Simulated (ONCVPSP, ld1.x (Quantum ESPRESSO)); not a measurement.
**Hardness and transferability of assorted potentials**

Generated with ld1.x 7.5 (TM, RRKJ, ultrasoft, PAW), atompaw 4.2 or ONCVPSP 4.0.1. The cutoff is in Ry: for ld1.x and atompaw files where the sum of valence levels is converged to 10 mRy in a Bessel basis, for ONCV files where the hardest occupied wave has 1 mHa per electron of residual kinetic energy. The error is the largest all-electron minus pseudo excitation energy over each file’s own test configurations (ionisations up to +4, promotions, holes and added fractions of an electron), all of which were solved. The labels leave out finer settings (local radius, basis sizes, second energies), which also bear on the numbers. Spin-polarised tests are not counted. The rows are a selection from randomly drawn settings: files with unsolved tests, undetermined cutoffs or missed reference levels are left out.

A true bound ghost makes a file unfit for plane-wave use even where its test errors are small: the radial tests pick states by their node count and pass the ghost by.

| element | potential | cutoff (Ry) | largest error (meV) | bound ghosts |
| --- | --- | --- | --- | --- |
| Ti | ONCV, PBEsol, scalar-relativistic, rc 1.45/1.40/2.40 (spd), local smoothed, core correction yes, reference 3s2 3p6 3d2 4s2, qcut 6.3/9.8/6.5, projectors 3/2/2 | 38 | -381 | none |
| Ni | ONCV, PBE, scalar-relativistic, rc 1.10/0.85/1.45 (spd), local smoothed, core correction no, reference 3s2 3p6 3d8 4s2, qcut 12.6/11.7/11, projectors 2/2/2 | 104 | +34 | none |
| As | ONCV, LDA (Perdew-Wang 92), scalar-relativistic, rc 1.75/1.65 (sp), local smoothed, core correction yes, reference 4s2 4p2, qcut 4/4.8, projectors 2/2 | 19 | -26 | none |
| Cd | ONCV, PBEsol, fully relativistic, rc 1.45/1.05/1.60 (spd), local smoothed, core correction no, reference 4s2 4p6 4d10 5s0.5, qcut 8.2/7.9/11.6, projectors 3/3/2 | 160 | -0.7 | none |
| Sb | ONCV, LDA (Perdew-Wang 92), scalar-relativistic, rc 1.26/1.60/0.96/1.56 (spdf), local smoothed, core correction no, reference 4s2 4p6 4d10 5s2 5p3, qcut 12.1/6.7/10.7/7.4, projectors 2/3/2/1 | 101 | -13 | none |
| Ba | ONCV, LDA (Perdew-Wang 92), scalar-relativistic, rc 2.85/3.00/2.30 (spd), local d, core correction yes, reference 5s2 5p6 6s1.5, qcut 3.6/3.9/3.6, projectors 2/2/0 | 9 | -3.7 | none |
| Sm | ONCV, PBEsol, scalar-relativistic, rc 2.60/1.75/2.15 (spd), local smoothed, core correction yes, reference 5s2 5p6 5d1 6s1.5, qcut 4.9/4.7/4.5, projectors 2/2/2 | 98 | -3.2 | none |
| Pb | PAW, PBE, scalar-relativistic, rc 1.90/2.05/1.45 (spd), local smoothed, core correction yes, reference 5d10 6s1.75 6p2.25 | 55 | -74 | s, p |
| U | ONCV, revPBE, scalar-relativistic, rc 2.35/2.35/1.45/1.65 (spdf), local smoothed, core correction yes, reference 5d10 5f3 6s2 6p6 6d1.5 7s1.5, qcut 4.6/6.2/9.3/9.4, projectors 2/1/2/2 | 73 | -8.5 | none |

Q: Fill in the row for N: ONCV, PW91, scalar-relativistic, rc 0.95/2.05 (sp), local s, core correction no, reference 2s1 2p4, qcut 7.9/7.4, projectors 0/2.

A: cutoff 55 Ry, largest error +2191 meV, bound ghosts: none.

Cost: 10 timed runs behind this needed 2.2 to 7.5 s of wall time each (median 5.5 s), on one thread (processor not recorded).
